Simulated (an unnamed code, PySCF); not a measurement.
This unnamed-code input computes a PBE0/def2-TZVPD energy:

Unnamed-code input:
```yaml
crystal:
  periodic: [false, false, false]
  atoms:
    - {symbol: C, position_ang: [2.37670206, -0.18829342, 0.16092664]}
    - {symbol: C, position_ang: [1.05012325, -0.33861523, 0.17863957]}
    - {symbol: C, position_ang: [0.11737306, 0.67394466, -0.27970893]}
    - {symbol: C, position_ang: [-1.21880811, 0.58815622, -0.28949546]}
    - {symbol: C, position_ang: [-2.06072487, -0.56035954, 0.16512351]}
    - {symbol: H, position_ang: [3.04138884, -0.96627312, 0.51130380]}
    - {symbol: H, position_ang: [2.83644393, 0.72204222, -0.20654446]}
    - {symbol: H, position_ang: [0.63861631, -1.26826439, 0.55589908]}
    - {symbol: H, position_ang: [0.56935984, 1.58966058, -0.64971164]}
    - {symbol: H, position_ang: [-1.76985071, 1.44349385, -0.66853726]}
    - {symbol: H, position_ang: [-2.74261467, -0.24588182, 0.96087039]}
    - {symbol: H, position_ang: [-2.68713170, -0.92581334, -0.65410846]}
    - {symbol: H, position_ang: [-1.47420414, -1.39796017, 0.53791661]}
basis:
  gaussian:
    orbitals: def2-TZVPD
hamiltonian:
  xc: {name: PBE0}
output: {forces: true}
```

### Question
Write an input for the same energy in PySCF and say what it gives.

### Answer

```python
from pyscf import gto, scf, dft

mol = gto.M(
    atom='''
    C     2.37670206   -0.18829342    0.16092664
    C     1.05012325   -0.33861523    0.17863957
    C     0.11737306    0.67394466   -0.27970893
    C    -1.21880811    0.58815622   -0.28949546
    C    -2.06072487   -0.56035954    0.16512351
    H     3.04138884   -0.96627312    0.51130380
    H     2.83644393    0.72204222   -0.20654446
    H     0.63861631   -1.26826439    0.55589908
    H     0.56935984    1.58966058   -0.64971164
    H    -1.76985071    1.44349385   -0.66853726
    H    -2.74261467   -0.24588182    0.96087039
    H    -2.68713170   -0.92581334   -0.65410846
    H    -1.47420414   -1.39796017    0.53791661
    ''',
    basis='def2-tzvpd',
    charge=0,
    spin=0,
    verbose=4,
)

mf = dft.RKS(mol, xc='pbe0').density_fit(auxbasis='def2-universal-jkfit')
mf.grids.level = 3
mf.conv_tol = 1e-9
mf.max_cycle = 100
mf.max_memory = 1500
mf.kernel()
if not mf.converged:
    mf = mf.newton()
    mf.kernel(mf.make_rdm1())
mf.analyze()
```
It gives -195.13104 Eh, and the unnamed code -195.13095 Eh, a difference of 0.09 mEh, from the treatment of integrals and grids.
